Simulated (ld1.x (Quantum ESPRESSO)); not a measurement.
## Building the TM potential for uranium (PBE, scalar-relativistic).

ld1.x (Quantum ESPRESSO) 7.5 was run on this input:

```
&input
   title='U', zed=92., rel=1, dft='PBE', iswitch=3,
   config='[Rn] 5f3 6d1.5 7s1.5 7p0',
   nld=4, rlderiv=4.55, eminld=-2.0, emaxld=5.0, deld=0.02
 /
 &inputp
   pseudotype=2, tm=.true., lloc=1,
   nlcc=.true., new_core_ps=.true., rcore=1.90,
   file_pseudopw='U.UPF', file_wfcaegen='ae.wfc', file_wfcncgen='nc.wfc', file_beta='beta', file_chi='chi'
 /
4
7S  1  0   1.50   0.00  3.75  3.75  0.0
6D  3  2   1.50   0.00  2.70  2.70  0.0
5F  4  3   3.00   0.00  1.90  1.90  0.0
7P  2  1   0.00   0.00  4.20  4.20  0.0
 &test
   configts(1)='5f3 6d1.5 7s1.5 7p0'
 /
```

Command:

```bash
ld1.x < U.in > U.out
```

Output (shortened: banner, matrices, multipoles, cross overlaps and the repeated all-electron block are left out):

```
Program LD1 v.7.5
     --------------------------- All-electron run ----------------------------

     U
     scalar relativistic calculation

     atomic number is 92.00
     dft =PBE   lsd =0 sic =0 latt =0  beta=0.20 tr2=1.0E-14
     Exchange-correlation= PBE
                           (   1   4   3   4   0   0   0)
     mesh =1291 r(mesh) =  99.80432 a.u. xmin = -7.00 dx = 0.01250
     1 Ry =  13.60569312 eV, c = 137.03599908

     n l     nl                  e(Ry)          e(Ha)          e(eV)
     1 0     1S 1( 2.00)     -8533.9623     -4266.9811   -116110.4719
     2 0     2S 1( 2.00)     -1595.5925      -797.7962    -21709.1413
     2 1     2P 1( 6.00)     -1324.6036      -662.3018    -18022.1499
     3 0     3S 1( 2.00)      -402.8349      -201.4175     -5480.8486
     3 1     3P 1( 6.00)      -327.6522      -163.8261     -4457.9351
     4 0     4S 1( 2.00)      -102.6375       -51.3187     -1396.4540
     4 1     4P 1( 6.00)       -78.0932       -39.0466     -1062.5122
     3 2     3D 1(10.00)      -262.6776      -131.3388     -3573.9103
     5 0     5S 1( 2.00)       -22.7751       -11.3876      -309.8714
     5 1     5P 1( 6.00)       -15.1992        -7.5996      -206.7956
     4 2     4D 1(10.00)       -53.4687       -26.7343      -727.4781
     6 0     6S 1( 2.00)        -3.4843        -1.7422       -47.4068
     5 2     5D 1(10.00)        -7.2431        -3.6216       -98.5476
     4 3     4F 1(14.00)       -27.3683       -13.6841      -372.3641
     6 1     6P 1( 6.00)        -1.6779        -0.8390       -22.8293
     5 3     5F 1( 3.00)        -0.2148        -0.1074        -2.9220
     6 2     6D 1( 1.50)        -0.1532        -0.0766        -2.0847
     7 0     7S 1( 1.50)        -0.2986        -0.1493        -4.0632
     7 1     7P 1( 0.00)        -0.0796        -0.0398        -1.0831

     final scf error:  2.8E-15 reached in  29 iterations

     Etot =  -55958.059258 Ry,  -27979.029629 Ha, -761348.182016 eV

     Ekin =   65902.959446 Ry,   32951.479723 Ha,  896655.442118 eV
     Encl = -141742.882890 Ry,  -70871.441445 Ha,-1928510.166970 eV
     Eh   =   20825.599756 Ry,   10412.799878 Ha,  283346.719388 eV
     Exc  =    -943.735570 Ry,    -471.867785 Ha,  -12840.176552 eV

     normalization and overlap integrals

     s(1S/1S) =  1.000000  <r> =   0.0136  <r2> =    0.0003  r(max) =   0.0082
     s(2S/2S) =  1.000000  <r> =   0.0573  <r2> =    0.0039  r(max) =   0.0481
     s(2P/2P) =  1.000000  <r> =   0.0534  <r2> =    0.0035  r(max) =   0.0414
     s(3S/3S) =  1.000000  <r> =   0.1478  <r2> =    0.0250  r(max) =   0.1358
     s(3P/3P) =  1.000000  <r> =   0.1521  <r2> =    0.0269  r(max) =   0.1392
     s(4S/4S) =  1.000000  <r> =   0.3201  <r2> =    0.1156  r(max) =   0.3060
     s(4P/4P) =  1.000000  <r> =   0.3449  <r2> =    0.1350  r(max) =   0.3257
     s(3D/3D) =  1.000000  <r> =   0.1383  <r2> =    0.0224  r(max) =   0.1140
     s(5S/5S) =  1.000000  <r> =   0.6669  <r2> =    0.4968  r(max) =   0.6317
     s(5P/5P) =  1.000000  <r> =   0.7513  <r2> =    0.6331  r(max) =   0.7070
     s(4D/4D) =  1.000000  <r> =   0.3580  <r2> =    0.1474  r(max) =   0.3298
     s(6S/6S) =  1.000000  <r> =   1.4717  <r2> =    2.4195  r(max) =   1.3542
     s(5D/5D) =  1.000000  <r> =   0.8831  <r2> =    0.8855  r(max) =   0.8011
     s(4F/4F) =  1.000000  <r> =   0.3546  <r2> =    0.1472  r(max) =   0.2839
     s(6P/6P) =  1.000000  <r> =   1.8234  <r2> =    3.7458  r(max) =   1.6132
     s(5F/5F) =  1.000000  <r> =   1.5082  <r2> =    2.9103  r(max) =   1.0547
     s(6D/6D) =  1.000000  <r> =   3.3618  <r2> =   13.7113  r(max) =   2.4369
     s(7S/7S) =  1.000000  <r> =   4.1108  <r2> =   19.1500  r(max) =   3.5016
     s(7P/7P) =  1.000000  <r> =   6.2764  <r2> =   45.4114  r(max) =   5.0948

     ------------------------ End of All-electron run ------------------------

     --------------------- Generating NC pseudopotential ---------------------

      Generating local pot.: lloc=1, matching radius rcloc =   4.2000

      Computing core charge for nlcc:

       r > 1.92 : true rho core
      Core charge pseudized with two Bessel functions
      Integrated core pseudo-charge :  14.70

      Wfc   7S  rcut= 3.774  Using Troullier-Martins method

      Wfc   6D  rcut= 2.727  Using Troullier-Martins method

      Wfc   5F  rcut= 1.922  Using Troullier-Martins method

     ------------------- End of pseudopotential generation -------------------

     Computing logarithmic derivative in   4.52438
     Computing logarithmic derivative in   4.52438
     Computing the partial wave expansion
     R is outside the sphere for l=    0 j= 0.00
       no projector for channel:   1
     R is outside the sphere for l=    2 j= 0.00
     R is outside the sphere for l=    3 j= 0.00

     ---------------------- Testing the pseudopotential ----------------------

     U
     scalar relativistic calculation

     atomic number is 92.00   valence charge is  6.00
     dft =PBE   lsd =0 sic =0 latt =0  beta=0.20 tr2=1.0E-14
     mesh =1291 r(mesh) =  99.80432 xmin = -7.00 dx = 0.01250

     n l     nl             e AE (Ry)        e PS (Ry)    De AE-PS (Ry)
     4 3     5F   1( 3.00)       -0.21477       -0.21476       -0.00000
     3 2     6D   1( 1.50)       -0.15322       -0.15322       -0.00000
     1 0     7S   1( 1.50)       -0.29864       -0.29864        0.00000
     2 1     7P   1( 0.00)       -0.07961       -0.07963        0.00002

     eps = 2.5E-15  iter =  4

     Etot =  -55958.059258 Ry,  -27979.029629 Ha, -761348.182016 eV
     Etotps =   -32.130792 Ry,     -16.065396 Ha,    -437.161700 eV

     Ekin =      32.513277 Ry,      16.256639 Ha,     442.365676 eV
     Encl =     -20.936286 Ry,     -10.468143 Ha,    -284.852687 eV
     Ehrt =      13.096862 Ry,       6.548431 Ha,     178.191885 eV
     Ecxc =     -24.231004 Ry,     -12.115502 Ha,    -329.679606 eV
     (Ecc =     -18.063302 Ry,      -9.031651 Ha,    -245.763743 eV)
     Epseu=     -32.573641 Ry,     -16.286821 Ha,    -443.186968 eV

     ---------------------- End of pseudopotential test ----------------------
```

Generation and configuration tests took about 1.8 s on one core of a shared server CPU.

Transferability test of the new file with ld1.x, input:

```
&input
   title='U', zed=92., rel=1, dft='PBE', iswitch=2,
   config='[Rn] 5f3 6d1.5 7s1.5 7p0'
 /
 &test
   file_pseudo='U.UPF', nconf=8,
   configts(1)='5f3 6d1.5 7s1.5 7p0',
   configts(2)='5f3 6d1 7s2 7p0',
   configts(3)='5f3 6d1 7s1 7p0',
   configts(4)='5f3 6d1 7s0 7p0',
   configts(5)='5f3 6d1 7s1 7p1',
   configts(6)='5f3 6d1 7s0 7p2',
   configts(7)='5f4 6d0 7s1 7p0',
   configts(8)='5f4 6d1 7s0 7p0'
 /
```

```bash
ld1.x < U.test.in > U.test.out
```

Pseudopotential blocks of its output, shortened (energy terms left out; the distinct warnings before each block abridged to one line each):

```
     ---------------------- Testing the pseudopotential ----------------------

     n l     nl             e AE (Ry)        e PS (Ry)    De AE-PS (Ry)
     4 3     5F   1( 3.00)       -0.21477       -0.21476       -0.00000
     3 2     6D   1( 1.50)       -0.15322       -0.15322       -0.00000
     1 0     7S   1( 1.50)       -0.29864       -0.29864        0.00000
     2 1     7P   1( 0.00)       -0.07961       -0.07963        0.00002

     eps = 1.8E-15  iter =  4

     Etot =  -55958.059258 Ry,  -27979.029629 Ha, -761348.182017 eV
     Etotps =   -32.130793 Ry,     -16.065396 Ha,    -437.161704 eV

     ---------------------- End of pseudopotential test ----------------------

          Warning: n=4, l=3 expected 0 nodes, found 1
     ---------------------- Testing the pseudopotential ----------------------

     n l     nl             e AE (Ry)        e PS (Ry)    De AE-PS (Ry)
     4 3     5F   1( 3.00)       -0.24562       -0.25438        0.00877  !
     3 2     6D   1( 1.00)       -0.17091       -0.17224        0.00133
     1 0     7S   1( 2.00)       -0.31116       -0.31088       -0.00028
     2 1     7P   1( 0.00)       -0.08447       -0.08378       -0.00069

     eps = 8.8E-15  iter =  7

     Etot =  -55958.130614 Ry,  -27979.065307 Ha, -761349.152876 eV
     Etotps =   -32.201846 Ry,     -16.100923 Ha,    -438.128430 eV
     dEtot_ae =      -0.071357 Ry
     dEtot_ps =      -0.071053 Ry,   Delta E=      -0.000304 Ry

     ---------------------- End of pseudopotential test ----------------------

          ---------------------- Testing the pseudopotential ----------------------

     n l     nl             e AE (Ry)        e PS (Ry)    De AE-PS (Ry)
     4 3     5F   1( 3.00)       -0.68921       -0.69874        0.00953  !
     3 2     6D   1( 1.00)       -0.57868       -0.58239        0.00372
     1 0     7S   1( 1.00)       -0.68279       -0.68546        0.00268
     2 1     7P   1( 0.00)       -0.39231       -0.39303        0.00072

     eps = 1.9E-16  iter =  9

     Etot =  -55957.637736 Ry,  -27978.818868 Ha, -761342.446930 eV
     Etotps =   -31.707844 Ry,     -15.853922 Ha,    -431.407193 eV
     dEtot_ae =       0.421521 Ry
     dEtot_ps =       0.422949 Ry,   Delta E=      -0.001428 Ry

     ---------------------- End of pseudopotential test ----------------------

          ---------------------- Testing the pseudopotential ----------------------

     n l     nl             e AE (Ry)        e PS (Ry)    De AE-PS (Ry)
     4 3     5F   1( 3.00)       -1.20052       -1.22474        0.02422  !
     3 2     6D   1( 1.00)       -1.04224       -1.05517        0.01294  !
     1 0     7S   1( 0.00)       -1.09575       -1.10876        0.01301  !
     2 1     7P   1( 0.00)       -0.74369       -0.75228        0.00858  !

     eps = 2.2E-16  iter =  7

     Etot =  -55956.752231 Ry,  -27978.376116 Ha, -761330.399020 eV
     Etotps =   -30.814923 Ry,     -15.407462 Ha,    -419.258387 eV
     dEtot_ae =       1.307026 Ry
     dEtot_ps =       1.315870 Ry,   Delta E=      -0.008843 Ry

     ---------------------- End of pseudopotential test ----------------------

          ---------------------- Testing the pseudopotential ----------------------

     n l     nl             e AE (Ry)        e PS (Ry)    De AE-PS (Ry)
     4 3     5F   1( 3.00)       -0.34644       -0.36130        0.01486  !
     3 2     6D   1( 1.00)       -0.24944       -0.25374        0.00429
     1 0     7S   1( 1.00)       -0.37346       -0.37496        0.00149
     2 1     7P   1( 1.00)       -0.13176       -0.13084       -0.00092

     eps = 9.7E-15  iter = 16

     Etot =  -55957.896437 Ry,  -27978.948219 Ha, -761345.966734 eV
     Etotps =   -31.966222 Ry,     -15.983111 Ha,    -434.922613 eV
     dEtot_ae =       0.162820 Ry
     dEtot_ps =       0.164570 Ry,   Delta E=      -0.001750 Ry

     ---------------------- End of pseudopotential test ----------------------

          ---------------------- Testing the pseudopotential ----------------------

     n l     nl             e AE (Ry)        e PS (Ry)    De AE-PS (Ry)
     4 3     5F   1( 3.00)       -0.43862       -0.46346        0.02484  !
     3 2     6D   1( 1.00)       -0.31856       -0.32733        0.00877  !
     1 0     7S   1( 0.00)       -0.42534       -0.42969        0.00435
     2 1     7P   1( 2.00)       -0.17111       -0.17016       -0.00096

     eps = 6.7E-15  iter = 20

     Etot =  -55957.648508 Ry,  -27978.824254 Ha, -761342.593486 eV
     Etotps =   -31.714376 Ry,     -15.857188 Ha,    -431.496062 eV
     dEtot_ae =       0.410749 Ry
     dEtot_ps =       0.416417 Ry,   Delta E=      -0.005668 Ry

     ---------------------- End of pseudopotential test ----------------------

          ---------------------- Testing the pseudopotential ----------------------

     n l     nl             e AE (Ry)        e PS (Ry)    De AE-PS (Ry)
     4 3     5F   1( 4.00)       -0.48476       -0.41066       -0.07410  !
     3 2     6D   1( 0.00)       -0.50730       -0.49797       -0.00933  !
     1 0     7S   1( 1.00)       -0.63954       -0.64408        0.00453
     2 1     7P   1( 0.00)       -0.36996       -0.37651        0.00656  !

     eps = 8.0E-15  iter = 19

     Etot =  -55957.682387 Ry,  -27978.841194 Ha, -761343.054433 eV
     Etotps =   -31.718042 Ry,     -15.859021 Ha,    -431.545942 eV
     dEtot_ae =       0.376870 Ry
     dEtot_ps =       0.412751 Ry,   Delta E=      -0.035880 Ry

     ---------------------- End of pseudopotential test ----------------------

          ---------------------- Testing the pseudopotential ----------------------

     n l     nl             e AE (Ry)        e PS (Ry)    De AE-PS (Ry)
     4 3     5F   1( 4.00)       -0.41316       -0.33253       -0.08063  !
     3 2     6D   1( 1.00)       -0.45840       -0.45176       -0.00664  !
     1 0     7S   1( 0.00)       -0.60154       -0.61000        0.00846  !
     2 1     7P   1( 0.00)       -0.34532       -0.35584        0.01053  !

     eps = 2.7E-15  iter =  9

     Etot =  -55957.544715 Ry,  -27978.772358 Ha, -761341.181309 eV
     Etotps =   -31.565660 Ry,     -15.782830 Ha,    -429.472677 eV
     dEtot_ae =       0.514543 Ry
     dEtot_ps =       0.565133 Ry,   Delta E=      -0.050591 Ry

     ---------------------- End of pseudopotential test ----------------------
```
